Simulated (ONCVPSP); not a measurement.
What the settings do to the ONCV potential of Np

Base potential:

* Element: Np (Z = 93)
* Generator: ONCVPSP 4.0.1
* Type: optimised norm-conserving Vanderbilt (ONCV)
* Functional: BLYP
* Relativity: scalar-relativistic
* Frozen core: [Xe] 4f14 5d10
* Valence charge: 15
* Reference configuration: 5f3.5 6s2 6p6 6d1.5 7s2
* Partial waves: 6s+7s: rc 1.95 bohr, ncon 3, nbas 7, qcut 5 1/bohr, 2 projectors; 6p: rc 2.50 bohr, ncon 5, nbas 10, qcut 6 1/bohr, 2 projectors, debl 1 Ha; 6d: rc 3.10 bohr, ncon 4, nbas 9, qcut 6 1/bohr, 2 projectors, debl 2.1 Ha; 5f: rc 1.80 bohr, ncon 4, nbas 9, qcut 9.6 1/bohr, 2 projectors, debl 3.2 Ha
* Local potential: polynomial inside 1.70 bohr (lpopt 5, dvloc0 -1 Ha)
* Core correction: none

Cutoffs, loose and tight: the cutoffs (Ha) at which the residual kinetic energy of the hardest occupied pseudo-wave falls to 1 and 0.1 mHa per electron. They do not see the model core or the augmentation charge, which bear on the density cutoff. Test errors are all-electron minus pseudo excitation energies from the reference, over the configurations 5f4 6s2 6p6 6d1 7s2; 5f4 6s2 6p6 6d1 7s1; 5f4 6s2 6p6 6d1 7s0; 5f3 6s2 6p6 6d1 7s2. A dash means not determined; rows that change the core or the reference have their own tests.

A true bound ghost makes a file unfit for plane-wave use even where its test errors are small: the radial tests pick states by their node count and pass the ghost by.

| change | outcome | cutoff, loose | cutoff, tight | bound ghosts | GHOST(+) flags above zero | largest test error (meV) |
| --- | --- | --- | --- | --- | --- | --- |
| base | generated | 36 Ha | 40 Ha | none | s, p | +43 |
| s: ncon 5, nbas 9 | generated | 36 Ha | 54 Ha | none | s, p | +40 |
| functional PW91 | generated | 36 Ha | 40 Ha | none | s, p | +43 |
| s: qcut 3.6 | generated | 36 Ha | 54 Ha | none | s, p | +50 |
| local potential polynomial inside 1.70 bohr (lpopt 5, dvloc0 0 Ha) | generated | 36 Ha | 40 Ha | none | s | +42 |

(1) What comes out with this change to the base: all radii scaled by about 0.95 (s 1.86, p 2.38, d 2.96, f 1.72 bohr); local potential polynomial inside 1.62 bohr (lpopt 5, dvloc0 -1 Ha)?

(2) What comes out with this change to the base: core [Xe] 4f14, valence charge 25; reference 5d10 5f4 6s2 6p6 6d1 7s1.5 7p0.5; waves now 6s+7s: rc 1.95 bohr, ncon 3, nbas 7, qcut 4.9 1/bohr, 2 projectors; 6p+7p: rc 3.40 bohr, ncon 3, nbas 7, qcut 5 1/bohr, 2 projectors; 5d+6d: rc 1.15 bohr, ncon 4, nbas 9, qcut 14 1/bohr, 2 projectors; 5f: rc 1.60 bohr, ncon 5, nbas 9, qcut 9.9 1/bohr, 1 projector; local potential polynomial inside 0.85 bohr (lpopt 5, dvloc0 1 Ha)?

Answers

(1) outcome: generated; cutoff, loose: 37 Ha; cutoff, tight: 42 Ha; bound ghosts: none; GHOST(+) flags above zero: s, p; largest test error (meV): +40.

(2) outcome: generated; cutoff, loose: 44 Ha; cutoff, tight: 68 Ha; bound ghosts: s, p; GHOST(+) flags above zero: s; largest test error (meV): -8.8.

Cost: 7 timed runs behind this took 6.8 to 8.3 s of wall time each (median 7.2 s), on one thread (processor not recorded).
